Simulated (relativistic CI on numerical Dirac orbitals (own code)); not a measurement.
## Level scheme of Rf101+

Calculated at this level of theory: Dirac-Coulomb-Breit CI, orbitals from a KLI potential per configuration, model QED (radiative potential, 1s self-energy scaled to tabulated hydrogen-like ionisation energies), unscaled Slater integrals (own radial code, finite nucleus).

CI space (outside the closed core 1s2): 2s, 2p, 3s, 3p, 3d, 4s, 4p, 4d, 4f, 5s, 5p, 5d, 5f, 5g. Levels of other configurations are missing.

The lowest level is 2s 2S_1/2, with 100 % of that term; Hund's rules for 2s give 2S with J = 1/2, in agreement.

```tsv
No.	Configuration	Term	J	E (10³ cm⁻¹)	%	Landé g	Lifetime (s)	jj configuration (%)
1	2s	2S	1/2	0	100	1.885		2s (100)
2	2p	2P°	1/2	2680	100	0.548	5.55e-11	2p1/2 (100)
3	2p	2P°	3/2	65538	100	1.257	2.70e-15	2p3/2 (100)
4	3s	2S	1/2	209017	100	1.952	5.15e-16	3s (100)
5	3p	2P°	1/2	209665	100	0.616	2.49e-16	3p1/2 (100)
6	3p	2P°	3/2	228476	100	1.299	6.51e-16	3p3/2 (100)
7	3d	2D	3/2	228536	100	0.765	1.17e-16	3d3/2 (100)
8	3d	2D	5/2	232864	100	1.168	1.44e-16	3d5/2 (100)
9	4s	2S	1/2	278957	100	1.975	8.11e-16	4s (100)
10	4p	2P°	1/2	279205	100	0.639	4.43e-16	4p1/2 (100)
11	4p	2P°	3/2	287009	100	1.315	9.93e-16	4p3/2 (100)
12	4d	2D	3/2	287037	100	0.780	2.63e-16	4d3/2 (100)
13	4f	2F°	5/2	288881	100	0.839	6.02e-16	4f5/2 (100)
14	4d	2D	5/2	288884	100	1.182	3.30e-16	4d5/2 (100)
15	4f	2F°	7/2	289745	100	1.125	6.45e-16	4f7/2 (100)
16	5s	2S	1/2	310091	100	1.985	1.35e-15	5s (100)
17	5p	2P°	1/2	310211	100	0.649	7.80e-16	5p1/2 (100)
18	5p	2P°	3/2	314140	100	1.322	1.62e-15	5p3/2 (100)
19	5d	2D	3/2	314155	100	0.787	5.04e-16	5d3/2 (100)
20	5f	2F°	5/2	315101	100	0.845	1.14e-15	5f5/2 (100)
21	5d	2D	5/2	315102	100	1.189	6.32e-16	5d5/2 (100)
22	5g	2G	7/2	315545	100	0.877	2.05e-15	5g7/2 (100)
23	5f	2F°	7/2	315546	100	1.132	1.23e-15	5f7/2 (100)
24	5g	2G	9/2	315805	100	1.100	2.11e-15	5g9/2 (100)
```

Energies count from the lowest computed level; ° marks odd parity; lifetimes are radiative, by E1, M1, E2, M2 decay to levels of this space only. Filled j subshells are mostly left out of the jj labels.

The mean weight of the leading LS term, summed over parents, in these 24 levels is 100 %, and that of the leading jj configuration (from the same eigenvectors) 100 %.

At this charge energies of transitions that change n are usually good to better than 1 %, and those within a shell (Δn = 0) to a few per cent.

Timing: the run behind this took 1 s of wall time on one thread (processor not recorded).
